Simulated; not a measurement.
Values are calculated unless marked as measured or tabulated.
The tellurium ion Te3+, configuration [Kr] 4d10 5s2 5p0.5 6s0.5 (fractional occupations, a model configuration). Code: a radial shooting solver on a logarithmic mesh with Libxc functionals. Model: scalar-relativistic Kohn-Sham, exchange-only LDA, spin-polarised, spherical densities, finite nucleus; open shells are filled with parallel spins first (spin-orbit coupling, left out, can overturn this in heavy ions); Fermi nuclear charge, rms radius 4.7423 fm.

Normalised radial functions P(r) = r R(r), r in bohr:

| r | 4d down | 6s up |
|---|---|---|
| 0.002047 | 0.0000 | 0.0221 |
| 0.002383 | 0.0000 | 0.0249 |
| 0.002774 | 0.0000 | 0.0281 |
| 0.003229 | 0.0001 | 0.0315 |
| 0.003729 | 0.0001 | 0.0349 |
| 0.004342 | 0.0002 | 0.0388 |
| 0.005054 | 0.0003 | 0.0428 |
| 0.005884 | 0.0004 | 0.0468 |
| 0.00685 | 0.0006 | 0.0508 |
| 0.007975 | 0.0009 | 0.0545 |
| 0.00921 | 0.0014 | 0.0575 |
| 0.01072 | 0.0021 | 0.0598 |
| 0.01248 | 0.0031 | 0.0609 |
| 0.01453 | 0.0047 | 0.0603 |
| 0.01692 | 0.0070 | 0.0574 |
| 0.01969 | 0.0105 | 0.0518 |
| 0.02274 | 0.0152 | 0.0434 |
| 0.02648 | 0.0224 | 0.0310 |
| 0.03082 | 0.0326 | 0.0148 |
| 0.03588 | 0.0471 | -0.0049 |
| 0.04177 | 0.0671 | -0.0274 |
| 0.04824 | 0.0926 | -0.0497 |
| 0.05616 | 0.1281 | -0.0719 |
| 0.06538 | 0.1737 | -0.0895 |
| 0.07612 | 0.2304 | -0.0987 |
| 0.08861 | 0.2980 | -0.0954 |
| 0.1032 | 0.3740 | -0.0767 |
| 0.1191 | 0.4491 | -0.0441 |
| 0.1387 | 0.5232 | 0.0037 |
| 0.1615 | 0.5797 | 0.0582 |
| 0.188 | 0.6029 | 0.1086 |
| 0.2188 | 0.5764 | 0.1412 |
| 0.2547 | 0.4858 | 0.1432 |
| 0.2942 | 0.3340 | 0.1100 |
| 0.3425 | 0.1073 | 0.0395 |
| 0.3987 | -0.1709 | -0.0540 |
| 0.4642 | -0.4699 | -0.1463 |
| 0.5404 | -0.7489 | -0.2078 |
| 0.6241 | -0.9569 | -0.2150 |
| 0.7265 | -1.0860 | -0.1574 |
| 0.8458 | -1.1090 | -0.0408 |
| 0.9846 | -1.0340 | 0.1076 |
| 1.146 | -0.8865 | 0.2485 |
| 1.334 | -0.7000 | 0.3400 |
| 1.541 | -0.5177 | 0.3510 |
| 1.794 | -0.3447 | 0.2673 |
| 2.089 | -0.2075 | 0.0940 |
| 2.431 | -0.1114 | -0.1344 |
| 2.831 | -0.0524 | -0.3635 |
| 3.295 | -0.0211 | -0.5350 |
| 3.806 | -0.0076 | -0.6053 |
| 4.43 | -0.0021 | -0.5704 |
| 5.158 | -0.0005 | -0.4492 |
| 6.004 | -0.0001 | -0.2944 |
| 6.99 | 0.0000 | -0.1587 |
| 8.138 | 0.0000 | -0.0691 |
| 9.398 | 0.0000 | -0.0253 |
| 10.94 | 0.0000 | -0.0068 |
| 12.74 | 0.0000 | -0.0014 |

4d down: eigenvalue -72.865 eV, 1 radial node at r = 0.364 bohr, <r> = 0.964 bohr, 90 % of the charge inside 1.48 bohr. 6s up: eigenvalue -17.633 eV, 5 radial nodes at r = 0.0346, 0.137, 0.366, 0.883, 2.23 bohr, <r> = 4.06 bohr, 90 % of the charge inside 5.69 bohr.

Time and hardware: the calculation behind this needed 0.19 s of wall time on one thread (processor not recorded).
